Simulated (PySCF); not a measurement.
This PySCF input asks for the NMR shieldings of `InChI=1S/CH6BrFGe2/c2-5(3)1-4/h5H,1H2,4H3/t5-/m0/s1`; the geometry comes from GFN2-xTB.

```python
import basis_set_exchange as bse
import numpy as np
from pyscf import gto, dft
from pyscf.prop import nmr

atoms = """
F     2.896115   -0.923653   -0.332911
Ge    1.539662    0.210351   -0.383487
Br    2.095236    1.881871    1.053194
C    -0.041102   -0.804742    0.226838
Ge   -1.710671    0.235959    0.111440
H     1.641165    0.743166   -1.799695
H    -0.115583   -1.705806   -0.381785
H     0.135031   -1.118211    1.257916
H    -1.652451    1.431839    0.999516
H    -1.931503    0.690455   -1.295243
H    -2.850475   -0.638559    0.518253
"""
names = dict.fromkeys(["F", "Ge", "Br", "C", "H"], "pcSseg-1")
basis = {el: gto.basis.parse(bse.get_basis(n, elements=[el], fmt="nwchem")) for el, n in names.items()}
mol = gto.M(atom=atoms, basis=basis, charge=0, verbose=0)
mf = dft.RKS(mol, xc="PBE0")
mf.grids.level = 2
mf.grids.alignment = dft.numint.BLKSIZE   # the property module wants whole blocks of grid points
mf.conv_tol = 1e-9
mf.kernel()

calc = nmr.RKS(mf)   # GIAO
C = mf.mo_coeff
Co = C[:, mf.mo_occ > 0]
resp = mf.gen_response(singlet=True, hermi=2)
def vind(x):   # induced exchange potential for any number of trial vectors
    d = np.einsum("pi,xij,qj->xpq", C, 2 * x.reshape(-1, C.shape[1], Co.shape[1]), Co, optimize=True)
    return np.einsum("xpq,pi,qj->xij", resp(d - d.transpose(0, 2, 1)), C, Co, optimize=True).ravel()
mo1, _ = nmr.rhf.solve_mo1(calc, with_cphf=vind)
sigma = calc.kernel(mo1)
for i, s in enumerate(sigma):   # ppm
    w = np.linalg.eigvalsh((s + s.T) / 2)
    print("%2d %-2s iso %8.1f  s11 %8.1f  s22 %8.1f  s33 %8.1f" % (i, mol.atom_pure_symbol(i), w.mean(), *w))
```

Q: Give the expected output.

A: 
```
 0 F  iso    326.5  s11    262.1  s22    340.9  s33    376.7
 1 Ge iso   1201.7  s11   1102.2  s22   1225.4  s33   1277.4
 2 Br iso   2537.5  s11   2203.3  s22   2570.5  s33   2838.6
 3 C  iso    179.4  s11    165.5  s22    172.1  s33    200.7
 4 Ge iso   1576.5  s11   1519.6  s22   1540.1  s33   1669.7
 5 H  iso     25.1  s11     18.9  s22     19.2  s33     37.1
 6 H  iso     30.7  s11     23.8  s22     28.8  s33     39.4
 7 H  iso     30.5  s11     25.1  s22     29.0  s33     37.4
 8 H  iso     28.0  s11     20.1  s22     25.2  s33     38.7
 9 H  iso     28.2  s11     21.1  s22     23.7  s33     39.7
10 H  iso     27.9  s11     20.9  s22     22.1  s33     40.8
```

These numbers come from an equivalent density-fitted implementation of the same equations, which agrees with the script to about 0.01 ppm for H and up to a few tenths of a ppm for heavy atoms, so last digits may differ.

Relativistic effects, spin–orbit coupling among them, are left out; they matter for Br, Ge and for the light atoms bonded to it.

Size and cost of the density-fitted run: 187 basis functions, 25 s wall time on 1 thread of an Arm Neoverse V2, shared host; peak memory 0.8 GiB.
